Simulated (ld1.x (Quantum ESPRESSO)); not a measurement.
lead (Pb): what ld1.x (Quantum ESPRESSO) 7.5 does with a changed input

Command:

```bash
ld1.x < Pb.in > Pb.out
```

Input:

```
&input
   title='Pb', zed=82., rel=2, dft='PBESOL', iswitch=3,
   config='[Xe] 4f14 5d10 6s2 6p2', rel_dist='average',
   nld=5, rlderiv=1.70, eminld=-8.0, emaxld=5.0, deld=0.04
 /
 &inputp
   pseudotype=2, tm=.true., lloc=2,
   nlcc=.true., new_core_ps=.true.,
   file_pseudopw='Pb.UPF', file_wfcaegen='ae.wfc', file_wfcncgen='nc.wfc', file_beta='beta', file_chi='chi'
 /
2
6S  1  0   2.00   0.00  1.50  1.50  0.0
5P  2  1   6.00   0.00  1.15  1.15  0.0
5D  3  2  10.00   0.00  1.55  1.55  0.0
 &test
   configts(1)='5p6 5d10 6s2 6p2'
 /
```

This is an input that runs to its end, with one change: count of waves off by -1. The unchanged file is no sound one. Note: ghost state, extra bound levels that the all-electron valence spectrum of the same l lacks: s at -68.4 eV. A true bound ghost makes a file unfit for plane-wave use. The potential misses its own reference levels by up to 1.6 eV, so it is not fit for use. ld1.x takes every shell without a wave as core, so the model core holds the 6p electrons as well and exchange and correlation see them twice. This cancels in the reference configuration, but the file is broken for other ones, and its errors say nothing about a proper core correction.

Question: How does the run end?

Answer: The program refuses the input: "ld1_setup: mismatch between lloc and l of spin-orbit split wfc chosen for local potential".

```
Program LD1 v.7.5

 %%%%%%%%%%%%%%%%%%%%%%%%%%%%%%%%%%%%%%%%%%%%%%%%%%%%%%%%%%%%%%%%%%%%%%%%%%%%%%
     Error in routine ld1_setup (2):
     mismatch between lloc and l of spin-orbit split wfc chosen for local potential
 %%%%%%%%%%%%%%%%%%%%%%%%%%%%%%%%%%%%%%%%%%%%%%%%%%%%%%%%%%%%%%%%%%%%%%%%%%%%%%

     stopping ...
```
